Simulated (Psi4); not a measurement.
BaF$_{2}$, triplet, at the linear geometry of the source list, held fixed (the free molecule is bent and polar in its ground state) (a higher spin typed on purpose: for a closed-shell molecule this is an excited state) (core potentials on Ba).

Psi4 was given this input:
```
memory 2 GB

molecule {
0 3
  Ba   -0.00000000   -0.00000000   -0.00000000
  F    -0.26440000    1.57390000   -1.38310000
  F     0.26440000   -1.57390000    1.38310000
}

set basis def2-sv(p)
set reference uks

energy('m06-2x')
print_variables()
```

**Question.** What does this run give for the <S^2>, number of basis functions, nuclear repulsion energy, dipole moment, total energy?

**Answer.** 
The <S^2> is 2.015. The number of basis functions is 58 and the nuclear repulsion energy comes out as 55.2511 Eh. The dipole moment is 0.00 D, as the symmetry of the linear geometry requires, and the total energy comes out as -224.773965 Ha.

These values belong to the state on which the SCF converged, which isn't shown to be the lowest.
